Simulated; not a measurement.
Relaxation of C7H7 (intended: SMILES [CH]1C=CC=CC=C1; force-field geometry of the drawing). Method: PBE0-D3(BJ)/def2-TZVP, unrestricted as run.

Input:
```yaml
crystal:
  periodic: [false, false, false]
  atoms:
    - { symbol: C, position_ang: [0.9968, -1.2034, 0.5164] }
    - { symbol: C, position_ang: [-0.2559, -1.6126, -0.1853] }
    - { symbol: C, position_ang: [-1.3186, -0.8108, -0.2975] }
    - { symbol: C, position_ang: [-1.3687, 0.5889, 0.1781] }
    - { symbol: C, position_ang: [-0.3378, 1.4493, 0.1931] }
    - { symbol: C, position_ang: [1.0384, 1.1564, -0.2632] }
    - { symbol: C, position_ang: [1.6353, -0.0342, -0.1577] }
    - { symbol: H, position_ang: [0.7877, -0.9714, 1.5831] }
    - { symbol: H, position_ang: [-0.3196, -2.626, -0.5598] }
    - { symbol: H, position_ang: [-2.2258, -1.2244, -0.7198] }
    - { symbol: H, position_ang: [-2.3469, 0.9773, 0.4334] }
    - { symbol: H, position_ang: [-0.5495, 2.4774, 0.4596] }
    - { symbol: H, position_ang: [1.6146, 1.9809, -0.6638] }
    - { symbol: H, position_ang: [2.6501, -0.1475, -0.5166] }
basis:
  gaussian: { orbitals: def2-TZVP }
hamiltonian:
  xc: pbe0
  dispersion: d3bj
magnetization:
  spin_polarized: true
  initial_magnetization: 1
relax:
  f_tol: 0.004
  max_steps: 150
  escape_saddle: false
```

Output:

```
[...]
relax step  11: F+E_penalty+E_count = -7364.94942730 eV  Δ(F+E_penalty+E_count) = -1.195e-1 eV  max|allowed force component| = 6.878e-1 eV/Å  Δτ_max = 0.2000 Å  (45 SCF iters, accepted)
these checks for a lower state are left out or cut short: starts, cluster_reference, orbital_swaps, neighbouring_geometries, increment
integrals: 0.21 GiB planned
1568 factors; their error is unknown
mean field: 2.38 GiB planned
mean field -7364.69487073 eV, -270.6475445298 hartree, gradient 1.3e-5 eV, S^2 0.781098; 0 other end points of the search recorded, 0 dependent functions left out
the calculation of the forces begins
reference -7364.69490309 eV, -270.6475457190 hartree; 25, 24 occupied and 234, 235 virtual orbitals, 1568 factors
relax step  12: F+E_penalty+E_count = -7365.01861532 eV  Δ(F+E_penalty+E_count) = -6.919e-2 eV  max|allowed force component| = 4.415e-1 eV/Å  Δτ_max = 0.2000 Å  (48 SCF iters, accepted)
these checks for a lower state are left out or cut short: starts, cluster_reference, orbital_swaps, neighbouring_geometries, increment
integrals: 0.21 GiB planned
1568 factors; their error is unknown
mean field: 2.38 GiB planned
mean field evaluation 128: about -7364.6936 eV, gradient 6.4e-4 eV
mean field -7364.69355760 eV, -270.6474962731 hartree, gradient 2.5e-5 eV, S^2 0.782207; 0 other end points of the search recorded, 0 dependent functions left out
the calculation of the forces begins
reference -7364.69359019 eV, -270.6474974707 hartree; 25, 24 occupied and 234, 235 virtual orbitals, 1568 factors
relax step  13: F+E_penalty+E_count = -7365.01483056 eV  Δ(F+E_penalty+E_count) = +3.785e-3 eV  max|allowed force component| = 6.200e-1 eV/Å  Δτ_max = 0.1757 Å  (48 SCF iters, rejected (line search))
these checks for a lower state are left out or cut short: starts, cluster_reference, orbital_swaps, neighbouring_geometries, increment
integrals: 0.21 GiB planned
1568 factors; their error is unknown
mean field: 2.38 GiB planned
mean field -7364.71947028 eV, -270.6484485468 hartree, gradient 2.8e-5 eV, S^2 0.781344; 0 other end points of the search recorded, 0 dependent functions left out
the calculation of the forces begins
reference -7364.71950272 eV, -270.6484497387 hartree; 25, 24 occupied and 234, 235 virtual orbitals, 1568 factors
relax step  14: F+E_penalty+E_count = -7365.04262502 eV  Δ(F+E_penalty+E_count) = -2.401e-2 eV  max|allowed force component| = 1.638e-1 eV/Å  Δτ_max = 0.0855 Å  (47 SCF iters, accepted)
these checks for a lower state are left out or cut short: starts, cluster_reference, orbital_swaps, neighbouring_geometries, increment
integrals: 0.21 GiB planned
1568 factors; their error is unknown
mean field: 2.38 GiB planned
mean field -7364.72751706 eV, -270.6487442602 hartree, gradient 1.7e-5 eV, S^2 0.781845; 0 other end points of the search recorded, 0 dependent functions left out
the calculation of the forces begins
reference -7364.72754950 eV, -270.6487454525 hartree; 25, 24 occupied and 234, 235 virtual orbitals, 1568 factors
relax step  15: F+E_penalty+E_count = -7365.05000906 eV  Δ(F+E_penalty+E_count) = -7.384e-3 eV  max|allowed force component| = 1.998e-1 eV/Å  Δτ_max = 0.0983 Å  (47 SCF iters, accepted)
these checks for a lower state are left out or cut short: starts, cluster_reference, orbital_swaps, neighbouring_geometries, increment
integrals: 0.21 GiB planned
1568 factors; their error is unknown
mean field: 2.39 GiB planned
mean field evaluation 160: about -7364.7355 eV, gradient 1.3e-4 eV
mean field -7364.73547899 eV, -270.6490368558 hartree, gradient 1.5e-5 eV, S^2 0.781594; 0 other end points of the search recorded, 0 dependent functions left out
the calculation of the forces begins
reference -7364.73551149 eV, -270.6490380504 hartree; 25, 24 occupied and 234, 235 virtual orbitals, 1568 factors
relax step  16: F+E_penalty+E_count = -7365.05792015 eV  Δ(F+E_penalty+E_count) = -7.911e-3 eV  max|allowed force component| = 1.104e-1 eV/Å  Δτ_max = 0.0634 Å  (47 SCF iters, accepted)
these checks for a lower state are left out or cut short: starts, cluster_reference, orbital_swaps, neighbouring_geometries, increment
integrals: 0.21 GiB planned
1568 factors; their error is unknown
mean field: 2.39 GiB planned
mean field -7364.73725427 eV, -270.6491020962 hartree, gradient 2.0e-5 eV, S^2 0.781180; 0 other end points of the search recorded, 0 dependent functions left out
the calculation of the forces begins
reference -7364.73728672 eV, -270.6491032887 hartree; 25, 24 occupied and 234, 235 virtual orbitals, 1568 factors
relax step  17: F+E_penalty+E_count = -7365.05999362 eV  Δ(F+E_penalty+E_count) = -2.073e-3 eV  max|allowed force component| = 4.905e-2 eV/Å  Δτ_max = 0.0096 Å  (47 SCF iters, accepted)
these checks for a lower state are left out or cut short: starts, cluster_reference, orbital_swaps, neighbouring_geometries, increment
integrals: 0.21 GiB planned
1568 factors; their error is unknown
mean field: 2.39 GiB planned
mean field -7364.73777658 eV, -270.6491212907 hartree, gradient 2.1e-5 eV, S^2 0.780990; 0 other end points of the search recorded, 0 dependent functions left out
the calculation of the forces begins
reference -7364.73780901 eV, -270.6491224825 hartree; 25, 24 occupied and 234, 235 virtual orbitals, 1568 factors
relax step  18: F+E_penalty+E_count = -7365.06069452 eV  Δ(F+E_penalty+E_count) = -7.009e-4 eV  max|allowed force component| = 1.865e-2 eV/Å  Δτ_max = 0.0084 Å  (45 SCF iters, accepted)
these checks for a lower state are left out or cut short: starts, cluster_reference, orbital_swaps, neighbouring_geometries, increment
integrals: 0.21 GiB planned
1568 factors; their error is unknown
mean field: 2.39 GiB planned
mean field evaluation 192: about -7364.7378 eV, gradient 6.3e-6 eV
mean field -7364.73784176 eV, -270.6491236859 hartree, gradient 1.4e-5 eV, S^2 0.781021; 0 other end points of the search recorded, 0 dependent functions left out
the calculation of the forces begins
reference -7364.73787419 eV, -270.6491248779 hartree; 25, 24 occupied and 234, 235 virtual orbitals, 1568 factors
relax step  19: F+E_penalty+E_count = -7365.06075650 eV  Δ(F+E_penalty+E_count) = -6.198e-5 eV  max|allowed force component| = 5.990e-3 eV/Å  Δτ_max = 0.0082 Å  (47 SCF iters, accepted)
these checks for a lower state are left out or cut short: starts, cluster_reference, orbital_swaps, neighbouring_geometries, increment
integrals: 0.21 GiB planned
1568 factors; their error is unknown
mean field: 2.39 GiB planned
mean field -7364.73785721 eV, -270.6491242538 hartree, gradient 1.4e-5 eV, S^2 0.781044; 0 other end points of the search recorded, 0 dependent functions left out
the calculation of the forces begins
reference -7364.73788965 eV, -270.6491254459 hartree; 25, 24 occupied and 234, 235 virtual orbitals, 1568 factors
relax step  20: F+E_penalty+E_count = -7365.06076422 eV  Δ(F+E_penalty+E_count) = -7.711e-6 eV  max|allowed force component| = 2.555e-3 eV/Å  Δτ_max = 0.0035 Å  (48 SCF iters, accepted)
integrals: 0.21 GiB planned
1568 factors; their error is unknown
mean field: 2.39 GiB planned
mean field evaluation 224: about -7364.7528 eV, gradient 3.0e-1 eV
mean field -7364.73785721 eV, -270.6491242538 hartree, gradient 1.4e-5 eV, S^2 0.781044; 3 other end points of the search recorded, 0 dependent functions left out
the calculation of the forces begins
reference -7364.73788965 eV, -270.6491254459 hartree; 25, 24 occupied and 234, 235 virtual orbitals, 1568 factors
Total energy: -7365.06079665 eV, -270.6609920595 hartree
Atom 0 at     1.031261    -1.237970     0.135046 Å, force    -0.001684     0.002031    -0.000757 eV/Å
Atom 1 at    -0.335028    -1.566628     0.068878 Å, force    -0.000694    -0.000351     0.000379 eV/Å
Atom 2 at    -1.428462    -0.751968    -0.045770 Å, force    -0.000498     0.001621    -0.000776 eV/Å
Atom 3 at    -1.450523     0.685479    -0.129778 Å, force     0.002386    -0.001130     0.000359 eV/Å
Atom 4 at    -0.412914     1.551484    -0.114657 Å, force     0.000678    -0.002555     0.000339 eV/Å
Atom 5 at     0.995797     1.271354    -0.010441 Å, force    -0.001493     0.000788    -0.000789 eV/Å
Atom 6 at     1.599863     0.048262     0.097075 Å, force     0.000466     0.000615     0.000391 eV/Å
Atom 7 at     1.722369    -2.067600     0.225198 Å, force     0.000951    -0.001152     0.000601 eV/Å
Atom 8 at    -0.551857    -2.631105     0.116390 Å, force     0.000788    -0.001047    -0.000088 eV/Å
Atom 9 at    -2.396790    -1.238830    -0.078220 Å, force    -0.000692    -0.000438     0.000263 eV/Å
Atom 10 at    -2.439735     1.125168    -0.216920 Å, force    -0.001153     0.000716    -0.000063 eV/Å
Atom 11 at    -0.667198     2.604554    -0.191089 Å, force    -0.000497     0.001263    -0.000056 eV/Å
Atom 12 at     1.648341     2.137295    -0.019271 Å, force     0.000550     0.000600     0.000280 eV/Å
Atom 13 at     2.684977     0.070405     0.163559 Å, force     0.000891    -0.000960    -0.000084 eV/Å
Dipole moment:    -0.006784     0.008147    -0.000991 e Å
```

Vibrations at the relaxed geometry, end of the output:

```
Atom 6 at     1.599863     0.048262     0.097075 Å, force     0.000476     0.000672     0.000364 eV/Å
Atom 7 at     1.722369    -2.067600     0.225198 Å, force     0.000952    -0.001152     0.000619 eV/Å
Atom 8 at    -0.551857    -2.631105     0.116390 Å, force     0.000790    -0.001049    -0.000080 eV/Å
Atom 9 at    -2.396790    -1.238830    -0.078220 Å, force    -0.000693    -0.000436     0.000277 eV/Å
Atom 10 at    -2.439735     1.125168    -0.216920 Å, force    -0.001158     0.000717    -0.000066 eV/Å
Atom 11 at    -0.667198     2.604554    -0.191089 Å, force    -0.000497     0.001269    -0.000056 eV/Å
Atom 12 at     1.648341     2.137295    -0.019271 Å, force     0.000548     0.000600     0.000295 eV/Å
Atom 13 at     2.684977     0.070405     0.163559 Å, force     0.000892    -0.000963    -0.000078 eV/Å
Dipole moment:    -0.006785     0.008147    -0.000994 e Å
Vibrations: 31.65 147.02 287.33 415.79 443.24 515.60 568.00 647.50 758.70 766.08 841.15 858.73 905.94 915.09 976.74 976.79 979.18 986.51 1004.36 1193.36 1243.71 1280.06 1300.52 1410.36 1477.00 1479.83 1561.98 1621.45 1671.22 3155.21 3155.79 3162.50 3179.50 3194.65 3196.46 3205.19 cm⁻¹, zero-point energy 3.069488 eV
```

Outcome: the intended bonds are there; minimum. <S²> = 0.78. Bonds are judged by distance (1.2 times the sum of covalent radii, 1.32 for bridging hydrogen, 1.5 where pieces are held stiffly; atoms across a flat four-ring of two O, N, S or halogen bridges, and doubly bridged s-block atoms, are not joined).
